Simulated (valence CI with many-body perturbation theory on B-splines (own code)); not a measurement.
Values are calculated unless marked as measured or tabulated.
# Mc XXXV: what each term of the Hamiltonian does

Level of theory: valence CI with perturbative core correlation (CI+MBPT): three valence electrons over a frozen Dirac-Fock core [Xe] 4f14 5d10, a basis of 8 s, 8 p, 9 d, 9 f, 6 g, 3 h, 2 i functions for each j, with the one-electron correlation potential Σ1 (screened to all orders), the two-electron term Σ2, the three-electron term Σ3, Breit, model QED; selected single and double excitations, second order for the rest, scaled by the run's own slope (own B-spline code, finite nucleus).

No measured spectrum was set against this ion. As an estimate, large intervals hold to a few tenths of a per cent, small ones and those within an open d or f shell to about a per cent. The start configuration was taken from a lighter ion of the sequence.

Each rung adds one term. CI alone is the Dirac-Coulomb CI over the frozen core; QED comes last and gives the full result, which names the levels. Energies are above (5f5/2^3) J=9/2 on the same rung, in cm⁻¹.

Levels are named by their leading jj configuration (3d3/2^4 stands for four electrons in 3d with j = 3/2), which in mixed levels can hold well under half, so a name can repeat and another be missing. Letters in brackets count levels of one name in rising energy.

```tsv
Level	CI alone	Σ1	Σ2	Σ3	Breit	QED	Full
(5f5/2^3) J=3/2	29018	+53	-1332	+253	+429	+5.1	28426
(5f5/2^3) J=5/2	48726	+112	-1750	+126	+409	+27	47650
(5f5/2^2 5f7/2) J=11/2 [a]	77684	+1401	+892	+68	-2083	+321	78282
(5f5/2^2 5f7/2) J=9/2 [a]	93575	+1397	+646	-127	-1916	+316	93891
(5f5/2^2 5f7/2) J=5/2 [a]	103960	+1441	-299	+67	-1623	+323	103869
(5f5/2^2 5f7/2) J=3/2 [a]	103746	+1449	+42	+495	-1535	+325	104522
(5f5/2^2 5f7/2) J=13/2	106349	+1501	-626	+18	-2529	+338	105050
(5f5/2^2 5f7/2) J=7/2 [a]	106438	+1443	+192	-131	-1826	+323	106439
(5f5/2^2 5f7/2) J=7/2 [b]	119495	+1503	-1041	+103	-1668	+337	118730
(5f5/2^2 5f7/2) J=15/2	122858	+1506	-2446	+52	-2775	+334	119530
(5f5/2^2 5f7/2) J=5/2 [b]	128222	+1452	-1863	+260	-1439	+320	126952
(5f5/2^2 5f7/2) J=1/2	128412	+1483	-1702	+568	-1561	+323	127523
(5f5/2^2 5f7/2) J=3/2 [b]	128758	+1466	-1712	+365	-1514	+323	127684
(5f5/2^2 5f7/2) J=11/2 [b]	132644	+1494	-2585	+331	-2191	+330	130023
(5f5/2^2 5f7/2) J=9/2 [b]	143156	+1631	-2839	+84	-2149	+354	140237
(5f5/2 5f7/2^2) J=13/2 [a]	169086	+2746	+1050	+14	-4107	+630	169419
(5f5/2^2 5f7/2) J=7/2 [c]	183398	+2171	-2394	+173	-2179	+449	181617
(5f5/2 5f7/2^2) J=9/2 [a]	183703	+2817	+1205	-194	-3858	+640	184313
(5f5/2 5f7/2^2) J=15/2	190606	+2860	-544	+105	-4583	+651	189094
```

The middle columns are the shifts that each term adds.

**Question.** How does the ionisation energy move along the ladder, and which term matters most?

**Answer.** CI alone 1018.7, + Σ1 1021.9, + Σ2 1024.6, + Σ3 1024.5, + Breit 1024.3, + QED 1024.4 eV. The largest step is Σ1, 3.2 eV.

The run behind this took 2.9 min (wall time) on one thread of Intel Xeon at 2.3 GHz. The host was shared with other jobs.
